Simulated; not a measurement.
Two isomers of C2H5NSSi: A = `[SiH3]N=C=CS`, B = `C[SiH2]SC#N`.

Isolated molecules relaxed with PBE0-D4/def2-TZVP; ΔE leaves out vibrations. CCSD(T)/CBS adds triple-zeta CCSD(T) − MP2 to the extrapolated MP2 energy (def2 sets, frozen cores). DFT in def2-TZVPP. B3LYP here is the variant with VWN-RPA as its local correlation; programs differ in this. One conformer a species, not always the lowest.

A:

```xyz
10

Si   -0.969   -1.239    1.417
N     0.454   -0.442    0.812
C     0.778    0.108   -0.206
C     1.190    0.738   -1.286
S     0.993    2.481   -1.363
H    -2.051   -1.287    0.400
H    -1.414   -0.481    2.608
H    -0.563   -2.611    1.799
H     1.707    0.195   -2.066
H    -0.124    2.537   -2.116
```

B:

```xyz
10

C     1.305   -0.005   -0.287
Si   -0.381    0.646   -0.697
S    -1.912   -0.834   -0.218
C    -1.478   -1.003    1.398
N    -1.178   -1.129    2.507
H     2.061    0.749   -0.520
H     1.371   -0.240    0.778
H     1.525   -0.909   -0.858
H    -0.607    0.839   -2.151
H    -0.705    1.885    0.048
```

(1) Which isomer does CCSD(T)/CBS put lower? Give the gap. (Best estimate.)

(2) Give E(B) − E(A) in kJ/mol with B2PLYP, B3LYP, MP2/def2-TZVPP, CCSD/def2-TZVPP, HF/def2-TZVPP, PBE0-D4, PBE-D4. (An estimate is asked.)

Largest T1 diagnostic: 0.014.

Results:

(1) The program gave: B, by 143.4 kJ/mol.

(2) Computed: B2PLYP -132.1, B3LYP -116.7, MP2/def2-TZVPP -153.5, CCSD/def2-TZVPP -143.8, HF/def2-TZVPP -123.6, PBE0-D4 -127.2, PBE-D4 -124.9. None reverses the order clearly.

The D4 term adds −4.1 kJ/mol with B3LYP and −2.1 kJ/mol with PBE0; it sums over pairs of atoms, weighted by their polarisabilities, and B3LYP, whose exchange is more repulsive, gets the larger term. In def2-TZVPP, CCSD(T) changes the Hartree–Fock value by −21.7 kJ/mol (the triples alone add −1.5 kJ/mol) and MP2 changes it by −29.9 kJ/mol.

Wall-clock times of runs on species here (10 atoms): PBE-D4/def2-TZVPP single point (2 runs), 2 to 2.4 s each; PBE0-D4/def2-TZVPP single point (2 runs), 2.4 to 3 s each; PBE0-D4/def2-TZVP relaxation (2 runs), 20 to 33 s each; CCSD(T)/def2-TZVPP single point (2 runs), 89 s to 1.9 min each; PBE0-D4/def2-TZVP vibrational analysis, 2.2 min. They ran on 4 threads of Arm Neoverse V1 or Arm Neoverse V2. The hosts were shared, and the program was a development build.
